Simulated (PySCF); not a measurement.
Cu(py)(SMe), C6H8CuNS (singlet state).
Structure used (PBE0-D3(BJ)/def2-SVP), in Å, numbered top down from 1:
```
atom  x, y, z in Å
Cu1   -0.712   -0.277   -1.367
N2    -0.132   -0.372    0.462
C3    -0.766   -1.174    1.332
C4    -0.391   -1.274    2.665
C5     0.682   -0.512    3.121
C6     1.340    0.321    2.219
C7     0.903    0.361    0.901
H8    -1.603   -1.754    0.936
H9    -0.939   -1.942    3.332
H10    1.001   -0.567    4.165
H11    2.186    0.938    2.527
H12    1.393    1.000    0.163
S13   -1.422   -0.259   -3.380
C14   -0.528    1.153   -4.118
H15   -0.776    2.109   -3.631
H16   -0.829    1.229   -5.174
H17    0.565    1.019   -4.093
```

Theory: delta-SCF UKS SCAN, pcX-2 on the ionised atom (unc-x2c-TZVPall on a metal), pcseg-1 elsewhere, spin-free X2C (PySCF). Each 1s hole has a ground state of its own, since the core basis sits on the ionised atom alone.

| ionised atom | basis functions | E(ground) (Eh) | E(ionised) (Eh) |
| --- | --- | --- | --- |
| C14 | 218 | -2339.33755 | -2328.68074 |
| S13 | 229 | -2339.47016 | -2248.53320 |

Turn these total energies into binding energies.

E(ionised) − E(ground), at 27.2114 eV a hartree:

```
atom                 environment  difference (Eh)  binding energy (eV)
 C14  carbon bonded to S and 3 H         10.65681               289.99
 S13   sulfur bonded to C and Cu         90.93696              2474.52
```

How much do the ground-state energies differ, and what would follow from using one of them for all holes?

They run from -2339.4702 Eh (core basis on S13) to -2339.3376 Eh (on C14), 0.1326 Eh or 3.61 eV apart, though the state is the same; only basis and grid differ. Pairing the ion of C14 with the ground state of S13 would put its binding energy 3.61 eV too high.

Only 1s holes are shown. Geometry: PBE0-D3(BJ)/def2-SVP; no solvent, vibrations or thermal averaging. Metal 2p energies of this one-determinant scheme are less reliable than its 1s energies.

On Intel Xeon Platinum 8259CL at 2.50 GHz, 2 threads, no GPU, shared host, this took 2.3 min wall, 5.6 min CPU and 1.1 GiB of memory at its peak.
